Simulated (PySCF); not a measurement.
Isomers of C5H17N3Si, mass 147.119 u with the commonest isotopes. Method used: PBE0/pcSseg-1 in PySCF (dipole) on a GFN2-xTB geometry, gas phase. One conformer each, none proved a minimum here; rigid rotors.

Question: Order these by rotational constant C, largest first.
A. `[CH3:1][CH2:2][C@@H:3]([CH2:4][NH2:5])[Si@H:6]([NH2:7])[NH:8][CH3:9]` with C1–C2–C3–C4 -70°, C2–C3–C4–N5 -172°, C3–C4–N5–H 180° and 62°, C2–C3–Si6–N7 166°, C3–Si6–N7–H 54° and -77°
B. `[CH3:1][N:2]([CH3:3])[SiH2:4][N:5]([CH3:6])[CH2:7][CH2:8][NH2:9]` with C1–N2–Si4–N5 -159°, N2–Si4–N5–C6 47°, Si4–N5–C7–C8 91°, N5–C7–C8–N9 59°, C7–C8–N9–H -59° and 59°
C. `[CH3:1][NH:2][SiH:3]([N:4]([CH3:5])[CH3:6])[N:7]([CH3:8])[CH3:9]` with C1–N2–Si3–N4 -174°, N2–Si3–N4–C5 62°, N2–Si3–N7–C8 -158°

Answer: C (776.8 MHz), B (709.0 MHz), A (688.9 MHz).

Question: Order these by dipole moment, smallest first.
A. `[CH3:1][CH2:2][C@@H:3]([CH2:4][NH2:5])[Si@H:6]([NH2:7])[NH:8][CH3:9]` with C1–C2–C3–C4 -70°, C2–C3–C4–N5 -172°, C3–C4–N5–H 180° and 62°, C2–C3–Si6–N7 166°, C3–Si6–N7–H 54° and -77°
B. `[CH3:1][N:2]([CH3:3])[SiH2:4][N:5]([CH3:6])[CH2:7][CH2:8][NH2:9]` with C1–N2–Si4–N5 -159°, N2–Si4–N5–C6 47°, Si4–N5–C7–C8 91°, N5–C7–C8–N9 59°, C7–C8–N9–H -59° and 59°
C. `[CH3:1][NH:2][SiH:3]([N:4]([CH3:5])[CH3:6])[N:7]([CH3:8])[CH3:9]` with C1–N2–Si3–N4 -174°, N2–Si3–N4–C5 62°, N2–Si3–N7–C8 -158°

Answer: C (0.51 D), B (1.42 D), A (2.28 D).

Question: Order these by out-of-plane moment Σ m c² = (Ia + Ib − Ic)/2, smallest first.
A. `[CH3:1][CH2:2][C@@H:3]([CH2:4][NH2:5])[Si@H:6]([NH2:7])[NH:8][CH3:9]` with C1–C2–C3–C4 -70°, C2–C3–C4–N5 -172°, C3–C4–N5–H 180° and 62°, C2–C3–Si6–N7 166°, C3–Si6–N7–H 54° and -77°
B. `[CH3:1][N:2]([CH3:3])[SiH2:4][N:5]([CH3:6])[CH2:7][CH2:8][NH2:9]` with C1–N2–Si4–N5 -159°, N2–Si4–N5–C6 47°, Si4–N5–C7–C8 91°, N5–C7–C8–N9 59°, C7–C8–N9–H -59° and 59°
C. `[CH3:1][NH:2][SiH:3]([N:4]([CH3:5])[CH3:6])[N:7]([CH3:8])[CH3:9]` with C1–N2–Si3–N4 -174°, N2–Si3–N4–C5 62°, N2–Si3–N7–C8 -158°

Answer: A (37.60 u·Å²), C (58.49 u·Å²), B (89.73 u·Å²).

```csv
SMILES,point group,Ia (u·Å²),Ib (u·Å²),Ic (u·Å²),κ,μa (D),μb (D),μc (D)
CN[SiH](N(C)C)N(C)C,C1,343.69,423.90,650.61,0.20,0.40,0.26,0.16
CC[C@@H](CN)[Si@H](N)NC,C1,323.01,485.83,733.64,-0.20,1.79,0.26,1.39
CN(C)[SiH2]N(C)CCN,C1,223.84,668.43,712.81,-0.94,0.66,0.48,1.16
```

Run times: 3 timed runs behind this (PBE0/pcSseg-1 NMR shielding; inputs of 26 atoms) took 60 s to 1.9 min of wall time each, on one thread of Arm Neoverse N1 or Arm Neoverse V2 (where recorded). Some hosts were shared, so the times are rough.
